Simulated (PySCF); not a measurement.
## `[CH3][Ge@@H]1[CH2]C(=O)[C@H](F)[CH2]1`, C5H9FGeO

Molfile (atoms numbered from 1):
```
C5H9FGeO
     RDKit          3D

 17 17  0  0  0  0  0  0  0  0999 V2000
    2.3489    0.0842   -0.5384 C   0  0  0  0  0  0  0  0  0  0  0  0
    0.8096   -0.4065    0.6003 Ge  0  0  2  0  0  4  0  0  0  0  0  0
   -0.5976   -1.4303   -0.3906 C   0  0  0  0  0  0  0  0  0  0  0  0
   -1.7969   -0.5920   -0.1096 C   0  0  0  0  0  0  0  0  0  0  0  0
   -2.8729   -0.9815    0.2589 O   0  0  0  0  0  0  0  0  0  0  0  0
   -1.4325    0.8919   -0.1677 C   0  0  2  0  0  0  0  0  0  0  0  0
   -0.7357    1.1317   -1.3459 F   0  0  0  0  0  0  0  0  0  0  0  0
   -0.4532    1.1028    0.9724 C   0  0  0  0  0  0  0  0  0  0  0  0
    3.0122    0.7626   -0.0107 H   0  0  0  0  0  0  0  0  0  0  0  0
    1.9884    0.5772   -1.4366 H   0  0  0  0  0  0  0  0  0  0  0  0
    2.9143   -0.7978   -0.8236 H   0  0  0  0  0  0  0  0  0  0  0  0
    1.2412   -1.1209    1.8654 H   0  0  0  0  0  0  0  0  0  0  0  0
   -0.7673   -2.4653   -0.1070 H   0  0  0  0  0  0  0  0  0  0  0  0
   -0.3715   -1.3866   -1.4555 H   0  0  0  0  0  0  0  0  0  0  0  0
   -2.3084    1.5466   -0.1654 H   0  0  0  0  0  0  0  0  0  0  0  0
   -0.9661    0.9964    1.9259 H   0  0  0  0  0  0  0  0  0  0  0  0
   -0.0194    2.0996    0.9182 H   0  0  0  0  0  0  0  0  0  0  0  0
  1  2  1  0
  2  3  1  0
  3  4  1  0
  4  5  2  0
  4  6  1  0
  6  7  1  0
  6  8  1  0
  8  2  1  0
  1  9  1  0
  1 10  1  0
  1 11  1  0
  2 12  1  1
  3 13  1  0
  3 14  1  0
  6 15  1  1
  8 16  1  0
  8 17  1  0
M  END
```

The calculation used TDDFT PBE0/def2-SVPD circular dichroism and optical rotation, one conformer, gas phase (PySCF). Geometry: GFN2-xTB.

The calculation is non-relativistic, which matters for the atoms heavier than Zn. States above about 7.3 eV (minus the energy of the highest occupied orbital) lie near or above the ionisation threshold and depend on the basis.

Q: Draw the ECD and absorption spectra from the lowest 12 states, each a Gaussian of half-width 0.25 eV at 1/e height.

A: 
| E (eV) | λ (nm) | Δε (L mol⁻¹ cm⁻¹) | ε (L mol⁻¹ cm⁻¹) |
| --- | --- | --- | --- |
| 3.73 | 332 | -0.18 | 1.72 |
| 3.88 | 319 | -1.42 | 13.2 |
| 4.03 | 308 | -5.32 | 49.5 |
| 4.18 | 297 | -9.69 | 90.3 |
| 4.33 | 286 | -8.60 | 80 |
| 4.48 | 277 | -3.71 | 34.6 |
| 4.63 | 268 | -0.78 | 7.26 |
| 4.78 | 259 | -0.08 | 0.743 |
| 4.93 | 251 | 0.00 | 0 |
| 5.08 | 244 | 0.00 | 0 |
| 5.23 | 237 | 0.00 | 0 |
| 5.38 | 230 | 0.00 | 0 |
| 5.53 | 224 | 0.00 | 0 |
| 5.68 | 218 | +0.01 | 0.689 |
| 5.83 | 213 | +0.13 | 13.1 |
| 5.98 | 207 | +1.17 | 120 |
| 6.13 | 202 | +5.25 | 544 |
| 6.28 | 197 | +11.33 | 1250 |
| 6.43 | 193 | +11.17 | 1830 |
| 6.58 | 188 | +3.51 | 3070 |
| 6.73 | 184 | +0.68 | 5280 |
| 6.88 | 180 | +8.91 | 5680 |
| 7.03 | 176 | +17.97 | 4000 |
| 7.18 | 173 | +16.37 | 2810 |
| 7.33 | 169 | +5.22 | 2080 |
| 7.48 | 166 | -3.17 | 1290 |
| 7.63 | 162 | -2.35 | 1070 |
| 7.78 | 159 | +1.12 | 2060 |

Δε uses R in velocity form, ε uses f in length form. Only the states computed contribute, so the short-wavelength end is incomplete.

The PySCF run behind this (17 atoms in its input) took 2.4 min of wall time on one thread of Arm Neoverse V1, with a peak memory of 1.1 GiB. The host was shared with other jobs.
